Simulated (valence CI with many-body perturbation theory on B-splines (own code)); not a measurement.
## Energy levels of Ds XCVIII

Computed by configuration interaction combined with many-body perturbation theory (CI+MBPT): three valence electrons over a frozen Dirac-Fock core [Ne], radial functions for each j: 11 s, 11 p, 10 d, 8 f, 5 g, 2 h, with the one-electron correlation potential Σ1 (screened to all orders), the two-electron term Σ2, the three-electron term Σ3, Breit, model QED; selected single and double excitations, second order for the rest, scaled by the run's own slope (own B-spline code, finite nucleus).

No measured spectrum was set against this ion. As an estimate, large intervals hold to a few tenths of a per cent, small ones and those within an open d or f shell to about a per cent.

Levels 46 to 90 of 174, with energies above the lowest level, (3s^2 3p1/2) J=1/2. "Leading %" is the weight of the configuration and term that name the level; weights of strongly mixed levels are sums over their largest components and can fall short. In the jj column 3d3/2^4 stands for four electrons in 3d with j = 3/2.

| No. | Configuration | Term | J | E (× 10³ cm⁻¹) | Leading % | Second component | g | Leading jj |
| --- | --- | --- | --- | --- | --- | --- | --- | --- |
| 46 | 3s3p3d | ⁴D° | 7/2 | 53470 | 51 | 38 % 3s3p3d ²F° | 1.265 | 3s 3p3/2 3d5/2 (100 %) |
| 47 | 3s3p3d | ²D° | 3/2 | 53549 | 45 | 34 % 3s3p3d ²P° | 1.113 | 3s 3p3/2 3d5/2 (99 %) |
| 48 | 3s3p3d | ²F° | 7/2 | 53755 | 70 | 17 % 3s3p3d ⁴D° | 1.173 | 3s 3p3/2 3d5/2 (100 %) |
| 49 | 3s3p3d | ²P° | 1/2 | 53847 | 82 | 9 % 3s3p3d ⁴D° | 0.750 | 3s 3p3/2 3d5/2 (99 %) |
| 50 | 3s3p3d | ²P° | 3/2 | 53999 | 71 | 11 % 3s3p3d ⁴P° | 1.278 | 3s 3p3/2 3d5/2 (100 %) |
| 51 | 3s3p3d | ²D° | 5/2 | 54022 | 61 | 22 % 3s3p3d ²F° | 1.104 | 3s 3p3/2 3d5/2 (99 %) |
| 52 | 3p3d² | ⁴G° | 5/2 | 54518 | 49 | 38 % 3p3d² ²F° | 0.729 | 3p1/2 3d3/2^2 (100 %) |
| 53 | 3p3d² | ²P° | 1/2 | 55153 | 51 | 35 % 3p3d² ⁴D° | 0.615 | 3p1/2 3d3/2^2 (100 %) |
| 54 | 3p3d² | ²D° | 3/2 | 55181 | 43 | 31 % 3p3d² ⁴F° | 0.785 | 3p1/2 3d3/2^2 (100 %) |
| 55 | 3p²3d | ⁴D | 7/2 | 55925 | 48 | 26 % 3p²3d ⁴F | 1.274 | 3p1/2 3p3/2 3d5/2 (92 %) |
| 56 | 3p²3d | ²G | 9/2 | 55965 | 53 | 27 % 3p²3d ⁴F | 1.146 | 3p1/2 3p3/2 3d5/2 (81 %) |
| 57 | 3p²3d | ²P | 3/2 | 56072 | 50 | 18 % 3p²3d ⁴P | 1.296 | 3p1/2 3p3/2 3d5/2 (90 %) |
| 58 | 3p²3d | ²D | 5/2 | 56092 | 38 | 13 % 3p²3d ²F | 1.103 | 3p1/2 3p3/2 3d5/2 (80 %) |
| 59 | 3s3d² | ⁴F | 7/2 | 56184 | 36 | 28 % 3p²3d ²F | 1.158 | 3p1/2 3p3/2 3d5/2 (51 %) |
| 60 | 3p²3d | ⁴P | 5/2 | 56289 | 42 | 28 % 3p²3d ²F | 1.253 | 3p1/2 3p3/2 3d5/2 (88 %) |
| 61 | 3p²3d | ²P | 1/2 | 56391 | 36 | 30 % 3p²3d ²S | 1.239 | 3p1/2 3p3/2 3d5/2 (71 %) |
| 62 | 3s3d² | ⁴F | 5/2 | 56391 | 56 | 16 % 3s3d² ⁴P | 1.105 | 3s 3d3/2 3d5/2 (92 %) |
| 63 | 3p²3d | ²D | 3/2 | 56475 | 44 | 16 % 3p²3d ⁴D | 0.943 | 3p1/2 3p3/2 3d5/2 (82 %) |
| 64 | 3s3d² | ⁴P | 3/2 | 56486 | 81 | 9 % 3s3d² ²D | 1.499 | 3s 3d3/2 3d5/2 (99 %) |
| 65 | 3s3d² | ⁴F | 7/2 | 56498 | 37 | 30 % 3s3d² ²G | 1.071 | 3s 3d3/2 3d5/2 (66 %) |
| 66 | 3s3d² | ²G | 9/2 | 56674 | 60 | 20 % 3s3d² ⁴F | 1.137 | 3s 3d3/2 3d5/2 (80 %) |
| 67 | 3s3d² | ²G | 7/2 | 56775 | 50 | 22 % 3s3d² ²F | 0.998 | 3s 3d3/2 3d5/2 (76 %) |
| 68 | 3s3d² | ²F | 5/2 | 56779 | 40 | 24 % 3s3d² ⁴P | 1.121 | 3s 3d3/2 3d5/2 (74 %) |
| 69 | 3s3d² | ²P | 3/2 | 56895 | 36 | 17 % 3s3d² ²D | 1.078 | 3s 3d3/2 3d5/2 (72 %) |
| 70 | 3s3d² | ²P | 1/2 | 57007 | 46 | 24 % 3s3d² ⁴P | 1.256 | 3s 3d3/2 3d5/2 (70 %) |
| 71 | 3p3d² | ⁴G° | 7/2 | 58748 | 52 | 17 % 3p3d² ²G° | 0.986 | 3p1/2 3d3/2 3d5/2 (100 %) |
| 72 | 3p3d² | ²D° | 5/2 | 58789 | 24 | 23 % 3p3d² ⁴F° | 1.031 | 3p1/2 3d3/2 3d5/2 (100 %) |
| 73 | 3p3d² | ⁴D° | 3/2 | 58879 | 41 | 18 % 3p3d² ²D° | 1.123 | 3p1/2 3d3/2 3d5/2 (100 %) |
| 74 | 3p3d² | ²H° | 9/2 | 58929 | 57 | 31 % 3p3d² ²G° | 0.978 | 3p1/2 3d3/2 3d5/2 (100 %) |
| 75 | 3p3d² | ⁴P° | 1/2 | 58931 | 50 | 28 % 3p3d² ⁴D° | 1.756 | 3p1/2 3d3/2 3d5/2 (100 %) |
| 76 | 3p3d² | ²D° | 5/2 | 59324 | 28 | 17 % 3p3d² ⁴D° | 1.116 | 3p1/2 3d3/2 3d5/2 (100 %) |
| 77 | 3p3d² | ²F° | 7/2 | 59389 | 50 | 29 % 3p3d² ²G° | 1.072 | 3p1/2 3d3/2 3d5/2 (100 %) |
| 78 | 3p3d² | ²P° | 3/2 | 59477 | 35 | 23 % 3p3d² ⁴D° | 1.309 | 3p1/2 3d3/2 3d5/2 (100 %) |
| 79 | 3s3d² | ⁴F | 9/2 | 60411 | 76 | 24 % 3s3d² ²G | 1.248 | 3s 3d5/2^2 (100 %) |
| 80 | 3s3d² | ²D | 5/2 | 60629 | 49 | 43 % 3s3d² ⁴P | 1.317 | 3s 3d5/2^2 (100 %) |
| 81 | 3s3d² | ²F | 7/2 | 60743 | 63 | 20 % 3s3d² ²G | 1.079 | 3s 3d5/2^2 (99 %) |
| 82 | 3s3d² | ²D | 3/2 | 60820 | 45 | 42 % 3s3d² ²P | 1.037 | 3s 3d5/2^2 (99 %) |
| 83 | 3s3d² | ²S | 1/2 | 61060 | 62 | 23 % 3s3d² ⁴P | 1.908 | 3s 3d5/2^2 (99 %) |
| 84 | 3p3d² | ⁴D° | 7/2 | 63120 | 41 | 28 % 3p3d² ²F° | 1.224 | 3p1/2 3d5/2^2 (100 %) |
| 85 | 3p3d² | ²G° | 9/2 | 63200 | 38 | 25 % 3p3d² ⁴G° | 1.104 | 3p1/2 3d5/2^2 (100 %) |
| 86 | 3p3d² | ²P° | 3/2 | 63286 | 30 | 24 % 3p3d² ²D° | 1.287 | 3p1/2 3d5/2^2 (100 %) |
| 87 | 3p3d² | ²F° | 5/2 | 63331 | 39 | 29 % 3p3d² ²D° | 1.062 | 3p1/2 3d5/2^2 (100 %) |
| 88 | 3p3d² | ²P° | 1/2 | 63666 | 70 | 21 % 3p3d² ⁴D° | 0.615 | 3p1/2 3d5/2^2 (100 %) |
| 89 | 3s²4s | ²S | 1/2 | 69362 | 99 |  | 1.976 | 3s^2 4s (99 %) |
| 90 | 3s²4p | ²P° | 1/2 | 70497 | 99 |  | 0.647 | 3s^2 4p1/2 (99 %) |

Where two levels of one J and parity lie close, their mixing, g and order are uncertain.

Cost: a run of the calculation behind this needed 82 s of wall time on one thread of Arm Neoverse V1. The host was shared, so the time is rough.
